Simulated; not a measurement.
Values are calculated unless marked as measured or tabulated.
Question: Coherent X-ray form factor from a spherical all-electron density. Level of theory: non-relativistic Kohn-Sham, exchange-only LDA, spin-polarised, spherical densities, point nucleus (a radial shooting solver on a logarithmic mesh with Libxc functionals).

| sin(theta)/lambda (1/angstrom) | f0 (electrons) |
|---|---|
| 0.05 | 84.559 |
| 0.1 | 80.898 |
| 0.15 | 76.324 |
| 0.2 | 71.794 |
| 0.25 | 67.656 |
| 0.3 | 63.904 |
| 0.4 | 57.179 |
| 0.5 | 51.210 |
| 0.6 | 46.017 |
| 0.8 | 37.888 |
| 1 | 31.770 |
| 1.25 | 25.604 |
| 1.5 | 20.841 |
| 2 | 15.301 |

The species is in the configuration that NIST lists as its ground one. Which atom or ion scatters so?

Answer: Neutral radon, [Rn]. Extrapolating in s^2 from the first two rows gives f0(0) = 85.8, near the electron count 86; among species with that count, the fall with angle is slower the higher Z, and the table is that of Z = 86; from so few rows the species is fixed only to a neighbour or two.

The run behind this needed 0.24 s of wall time on one thread (processor not recorded).
